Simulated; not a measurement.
input.yaml

```yaml
crystal:
  periodic: [false, false, false]
  atoms:
    - { symbol: Ge, position_ang: [0.326515, -0.405285, -0.483189] }
    - { symbol: O, position_ang: [-0.915516, -0.008261, 2.189898] }
    - { symbol: H, position_ang: [-1.635487, -0.600328, 1.892142] }
    - { symbol: F, position_ang: [0.858029, -0.404089, -2.136701] }
    - { symbol: O, position_ang: [0.015062, 1.262783, -0.039837] }
    - { symbol: H, position_ang: [-0.413962, 1.168232, 0.852357] }
    - { symbol: F, position_ang: [-1.135666, -1.384262, -0.46446] }
    - { symbol: S, position_ang: [1.757103, -1.533275, 0.83083] }
    - { symbol: H, position_ang: [1.1295, -2.702592, 0.513432] }
    - { symbol: H, position_ang: [-0.158478, -0.633721, 2.340028] }
basis:
  gaussian: { orbitals: def2-SVP }
hamiltonian:
  xc: pbe
  dispersion: d4
relax:
  f_tol: 0.03
  max_steps: 50
```

Command:

```bash
$ dft run input.yaml --threads 4 --pin off --max-ram 5120MiB --backend cpu --events-out ev --progress --plain --runs-dir out
```

Hardware: 4 threads of Arm Neoverse V2, on a shared host.

Q: Roughly how long does this run take, and how much memory?

A: 50 s, with a peak of 0.2 GiB, for 37 ionic steps.
